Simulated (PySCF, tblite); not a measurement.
Isomers of C3H8ClOSi2 (doublet state), one GFN2-xTB conformer each. Single-point energies are computed at B3LYP/pcH-1 (PySCF, gas phase, no added dispersion term), electronic only. GFN2-xTB treats the open shell by occupation alone, and not every SCF solution was tested for stability.

**Question.** Rank them by B3LYP/pcH-1 energy, lowest first (kJ/mol).
A. `[CH2:1][C@@H:2]1[CH2:3][Si@@H:4]([Cl:5])[O:6][SiH2:7]1` (doublet state) with H–C1–C2–C3 -159° and 27°, C1–C2–C3–Si4 -79°, C2–C3–Si4–Cl5 -140°, C3–Si4–O6–Si7 4°, Si4–O6–Si7–C2 14°
B. `[CH3:1][C@H:2]1[CH2:3][Si:4]([Cl:5])[O:6][SiH2:7]1` (doublet state) with C1–C2–C3–Si4 158°, C2–C3–Si4–Cl5 86°, C3–Si4–O6–Si7 10°, Si4–O6–Si7–C2 7°
C. `[CH3:1][C@@H:2]1[CH2:3][Si@@H:4]([Cl:5])[O:6][SiH:7]1` (doublet state) with C1–C2–C3–Si4 -87°, C2–C3–Si4–Cl5 -141°, C3–Si4–O6–Si7 8°, Si4–O6–Si7–C2 8°

**Answer.** B (0.0), C (6.7), A (51.4).

Neighbours under 21 kJ/mol apart (C[C@H]1C[Si](Cl)O[SiH2]1 and C[C@@H]1C[Si@@H](Cl)O[SiH]1) can change places with a better method, another conformer or zero-point energy. GFN2-xTB itself gives, in the same order: 0.0, 0.3, 48.1. Both levels put the same isomer lowest; measured from each level's own lowest isomer, the values differ by up to 6.4 kJ/mol (C[C@@H]1C[Si@@H](Cl)O[SiH]1: 0.3 against 6.7).

**Question.** What happens when harmonic zero-point energies from GFN2-xTB frequencies are added?

**Answer.** 
```tsv
SMILES	ZPE (kJ/mol)	electronic (kJ/mol)	with ZPE (kJ/mol)
C[C@H]1C[Si](Cl)O[SiH2]1	277.3	0.0	0.0
C[C@@H]1C[Si@@H](Cl)O[SiH]1	277.2	6.7	6.6
[CH2][C@@H]1C[Si@@H](Cl)O[SiH2]1	260.9	51.4	35.0
```

The zero-point energies span 16.4 kJ/mol. The order is unchanged.

Wall times with 15 atoms in the input: PySCF (3 runs), 1.8 to 2.2 min each. They ran on one thread of various AMD EPYC and Arm Neoverse processors. The hosts were shared, so the times are rough.
